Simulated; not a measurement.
Reaction (cleavage of the Si–Zn bond): `N[CH2][Zn][SiH3]` + `SC1CO1` → `[SiH3]SC1CO1` + `N[CH2][ZnH]`

Gas-phase electronic energies from the program, PBE0-D4/def2-TZVP geometries. CCSD(T)/CBS is the MP2 limit (def2-TZVPP, def2-QZVPP) plus CCSD(T) − MP2 in def2-TZVPP, frozen cores. DFT in def2-TZVPP. B3LYP here is the variant with VWN-RPA as its local correlation; programs differ in this. Scalar relativity is left out up to krypton. Each species was taken in one conformer, which may not be the lowest.

`N[CH2][Zn][SiH3]`:

Cartesian coordinates in Å:
```
N 1.737 1.785 -0.470
C 1.745 0.370 -0.061
Zn -0.035 -0.490 0.141
Si -2.255 -1.352 0.331
H 1.273 1.905 -1.361
H 1.232 2.355 0.197
H 2.301 0.292 0.878
H 2.345 -0.188 -0.786
H -3.013 -1.265 -0.952
H -3.065 -0.622 1.351
H -2.265 -2.790 0.733
```

`SC1CO1`:

```xyz
8

S    -0.213    0.451    1.876
C    -0.601   -0.156    0.248
C     0.357   -0.277   -0.841
O    -0.644    0.737   -0.839
H     0.922    1.080    1.531
H    -1.431   -0.857    0.305
H     0.235   -1.053   -1.593
H     1.375    0.074   -0.688
```

`[SiH3]SC1CO1`:

```xyz
11

Si   -1.935   -0.928    0.124
S     0.030   -1.125   -0.694
C     0.639    0.514   -0.312
C     2.052    0.690   -0.001
O     1.055    0.791    1.004
H    -2.665   -2.146   -0.299
H    -2.586    0.288   -0.431
H    -1.914   -0.833    1.605
H     0.091    1.319   -0.795
H     2.547    1.621   -0.265
H     2.685   -0.191    0.063
```

`N[CH2][ZnH]`:

```xyz
8

N     0.312    0.527    1.082
C     0.345   -0.417   -0.040
Zn   -0.803    0.218   -1.500
H    -0.605    0.557    1.507
H     0.957    0.249    1.813
H     0.129   -1.460    0.235
H     1.361   -0.420   -0.451
H    -1.697    0.746   -2.646
```

```tsv
level	ΔE (kJ/mol)
PBE-D4	-27.7
r2SCAN-D4	-36.1
B3LYP-D4	-37.1
B2PLYP	-38.0
r2SCAN	-35.1
MP2/def2-QZVPP	-50.0
HF/CBS(def2)	-47.4
CCSD/CBS(def2)	-39.9
```

Question: What does CCSD(T)/CBS give? (An estimate is asked.)

Answer: The calculation gave: -39.8 kJ/mol. The listed levels differ from it by 12.1, 3.7, 2.7, 1.8, 4.7, -10.2, -7.6, -0.1 kJ/mol.

Largest T1 diagnostic among the species: 0.014.

From PBE to PBE0 (25 % exact exchange), in def2-TZVPP and without D4, ΔE moves by −7.5 kJ/mol. The D4 term adds −7.1 kJ/mol with B3LYP and −3.8 kJ/mol with PBE0; it sums over pairs of atoms, weighted by their polarisabilities, and B3LYP, whose exchange is more repulsive, gets the larger term.

Wall-clock times of runs on species here (8 to 11 atoms): PBE-D4/def2-TZVPP single point (4 runs), 1 to 3 s each; PBE0-D4/def2-TZVPP single point (4 runs), 1.1 to 4.3 s each; r2SCAN-D4/def2-TZVPP single point (4 runs), 1.6 to 5.5 s each; MP2/def2-QZVPP single point (2 runs), 7.5 to 17 s each; CCSD(T)/def2-TZVPP single point (2 runs), 41 to 60 s each; PBE0-D4/def2-TZVP vibrational analysis (3 runs), 91 s to 1.8 min each. They ran on 2 to 4 threads of various AMD EPYC, Arm Neoverse and Intel Xeon processors (where recorded). Some hosts were shared, so the times are rough. The program was a development build.
